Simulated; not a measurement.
A set of 12 reactions (β-hydride elimination), with CCSD(T)/CBS values in kJ/mol:

```tsv
reaction	ΔE
`C[N](C)[Zn][O][SiH3]` → `[SiH3][O][ZnH]` + `C=NC`	104.6
`C[CH2][GaH][CH3]` → `[CH3][GaH2]` + `C=C`	131.6
`CC[Te][SiH3]` → `[SiH3][TeH]` + `C=C`	113.9
`C[CH2][InH][OH]` → `[OH][InH2]` + `C=C`	121.9
`CCB[SeH]` → `B[SeH]` + `C=C`	144.5
`C[CH2][In]([F])[F]` → `[F][InH][F]` + `C=C`	134.0
`C[CH](C)[GeH3]` → GeH₄ + `C=CC`	117.8
`COBCl` → `BCl` + `C=O`	253.6
`C[CH2][AlH][SeH]` → `[AlH2][SeH]` + `C=C`	137.6
`C[O][SbH][SiH3]` → `[SiH3][SbH2]` + `C=O`	96.9
`CN[SiH]([SiH3])Cl` → `[SiH3][SiH2]Cl` + `C=N`	188.2
`COB(O)OC` → `COBO` + `C=O`	227.6
```

Calculated with an electronic-structure code (gas phase, PBE0-D4/def2-TZVP geometries, no zero-point term in ΔE). CBS: MP2 limit from def2 TZ/QZ plus the TZ coupled-cluster correction, frozen cores. This one scheme is used for every species. DFT in def2-TZVPP. B3LYP here is the variant with VWN-RPA as its local correlation; programs differ in this. def2 core potentials past Kr. For Ga, Ge, In, Sb, Se, Te outer-core shells are correlated without core-valence functions, which leaves a few kJ/mol of doubt a bond. Scalar relativity is left out up to krypton. Each species was taken in one conformer, which may not be the lowest.

Task: Give the mean, mean absolute and largest difference (level minus CCSD(T)/CBS, kJ/mol) for: r2SCAN-D4, PBE0-D4, B3LYP-D4, ωB97X-V, B2PLYP, r2SCAN, PBE0, B3LYP, MP2/def2-TZVPP, CCSD/def2-TZVPP, MP2/def2-QZVPP, SCS-MP2/def2-QZVPP, MP2/CBS(def2), CCSD/CBS(def2). (Estimate.)

Result: the program gave:
```csv
level,mean,mean absolute,largest
r2SCAN-D4,4.9,5.4,11.4
PBE0-D4,11.2,11.2,20.3
B3LYP-D4,-8.6,8.6,-15.3
ωB97X-V,4.1,4.2,11.5
B2PLYP,-11.8,11.8,-17.5
r2SCAN,2.4,3.9,9.0
PBE0,3.5,5.2,12.9
B3LYP,-22.6,22.6,-33.1
MP2/def2-TZVPP,8.0,8.7,11.9
CCSD/def2-TZVPP,-6.7,6.7,-15.5
MP2/def2-QZVPP,11.0,11.0,14.9
SCS-MP2/def2-QZVPP,-2.6,2.8,-7.9
MP2/CBS(def2),13.2,13.2,17.4
CCSD/CBS(def2),-1.4,1.7,-3.7
```

The largest T1 diagnostic in the set is 0.017, for `[F][InH][F]` (customary mark 0.02).

CCSD(T)/CBS is a level of theory with its own doubt, and the functionals carry their triple-zeta basis error, so these figures describe this set and don't rank the functionals.

Wall-clock times of runs on species here (4 to 15 atoms): PBE0-D4/def2-TZVPP single point (29 runs), 0.35 to 10 s each on 2 to 4 threads, plus one NVIDIA H100 GPU for one of the runs; PBE0-D4/def2-TZVP vibrational analysis (28 runs), 3.1 s to 12 min each on 2 to 4 threads, plus one NVIDIA H100 GPU for one of the runs. They ran on various AMD EPYC, Arm Neoverse and Intel Xeon processors (where recorded). Some hosts and some GPUs were shared, so the times are rough. The program was a development build.
